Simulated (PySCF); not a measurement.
Cost against size for one kind of job: GIAO PBE0/pcSseg-1 NMR shielding, non-relativistic, gas phase in PySCF; work: shieldings, ring-centre shieldings, charges and field gradients. Hardware: one thread of an Arm Neoverse V1 (shared host). Times come from a shared host and carry two figures at best.

```json
{"species (SMILES)": "c1cnsc1", "atoms": "8", "electrons": "44", "basis functions": "107", "SCF cycles": "14", "wall time": "7.9 s"}
{"species (SMILES)": "[SiH2]1P[SiH2]P1", "atoms": "10", "electrons": "64", "basis functions": "126", "SCF cycles": "12", "wall time": "9.2 s"}
{"species (SMILES)": "Cc1pcpcp1", "atoms": "12", "electrons": "74", "basis functions": "165", "SCF cycles": "14", "wall time": "19 s"}
{"species (SMILES)": "CC(C)c1nncs1", "atoms": "16", "electrons": "68", "basis functions": "183", "SCF cycles": "14", "wall time": "?"}
{"species (SMILES)": "C=C[C@@H]1[O][GeH2][O][C@H]1C#N", "atoms": "16", "electrons": "92", "basis functions": "212", "SCF cycles": "13", "wall time": "?"}
{"species (SMILES)": "C=Cc1pccnc1OC", "atoms": "18", "electrons": "80", "basis functions": "217", "SCF cycles": "15", "wall time": "?"}
```

Question: Estimate the withheld figures.

Answer: `CC(C)c1nncs1`: 36 s; `C=C[C@@H]1[O][GeH2][O][C@H]1C#N`: 42 s; `C=Cc1pccnc1OC`: 59 s.

Question: With all rows, how does the wall time grow with the number of basis functions N?

Answer: A straight line through log(time) against log(N) has slope 2.9 between N = 107 and 217, and the rows scatter about it by a factor of about 1.2 (standard error of the fit). This is a fit to these rows, whose iteration counts differ, not the method's formal scaling.

Question: Which species took longest, and how many times the shortest run?

Answer: `C=Cc1pccnc1OC`, at 59 s: about 7.5 times the shortest (7.9 s).
